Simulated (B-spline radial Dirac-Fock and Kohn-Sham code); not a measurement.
**Am¹⁰⁺: scattering cross sections and density moments**

System: Am¹⁰⁺ in the configuration [Xe] 4f14 5d10 5f3 6s2 6p2.

Input file task.json (cfg lists n, l and occupation; rrms is the nuclear radius in fm):

```json
{"items": [{
  "Z": 95,
  "q": 10,
  "cfg": [[1, 0, 2], [2, 0, 2], [2, 1, 6], [3, 0, 2], [3, 1, 6], [3, 2, 10], [4, 0, 2], [4, 1, 6], [4, 2, 10], [4, 3, 14], [5, 0, 2], [5, 1, 6], [5, 2, 10], [5, 3, 3], [6, 0, 2], [6, 1, 2]],
  "A": 243,
  "rrms": 5.9048,
  "do": ["scatter"],
  "s": [0.0, 0.05, 0.1, 0.15, 0.2, 0.25, 0.3, 0.35, 0.4, 0.45, 0.5, 0.6, 0.7, 0.8, 0.9, 1.0, 1.1, 1.2, 1.4, 1.6, 1.8, 2.0, 2.5, 3.0, 3.5, 4.0, 5.0, 6.0],
  "pz": [0, 0.1, 0.2, 0.3, 0.4, 0.5, 0.6, 0.8, 1.0, 1.2, 1.4, 1.6, 1.8, 2.0, 2.5, 3.0, 4.0, 5.0, 7.0, 10.0, 15.0, 20.0, 30.0, 40.0, 60.0, 100.0],
  "hv_scatter": [2000, 5000, 8047.8, 10000, 17479.3, 30000, 500000, 1000000]
}]}
```

Command: `python xray_run.py task.json out`

Model: relativistic Hartree-Fock (Dirac-Fock) wave functions, averaged over the configuration. Program: a radial atomic solver.

| Item | Value |
| --- | --- |
| Sum of ⟨r⟩ | 35.56 bohr |
| Sum of ⟨r²⟩ | 27.87 bohr² |
| Sum of ⟨1/r⟩ | 828.48 per bohr |
| Langevin diamagnetic susceptibility | -22.1 × 10⁻⁶ cm³/mol |
| Lamb shielding (α²/3)Σ⟨1/r⟩ | 14710 ppm |

Coherent scattering is the Thomson cross section weighted by f₀², without anomalous dispersion; incoherent scattering is Klein-Nishina weighted by S. The Lamb formula is the non-relativistic shielding expression. Electron correlation is left out.

| hν (keV) | coherent (b) | incoherent (b) | incoherent per electron (b) |
| --- | --- | --- | --- |
| 2 | 4527 | 1.538 | 0.0181 |
| 5 | 3563 | 5.993 | 0.0705 |
| 8.0478 | 2691 | 10.02 | 0.118 |
| 10 | 2276 | 12.32 | 0.145 |
| 17.4793 | 1327 | 19.27 | 0.227 |
| 30 | 672.6 | 25.91 | 0.305 |
| 500 | 6.082 | 23.76 | 0.280 |
| 1000 | 1.615 | 17.70 | 0.208 |

Incoherent scattering overtakes coherent scattering between 30 and 500 keV.

Values without a named source are computed, but for edge energies of neutral atoms, which are taken from tables.
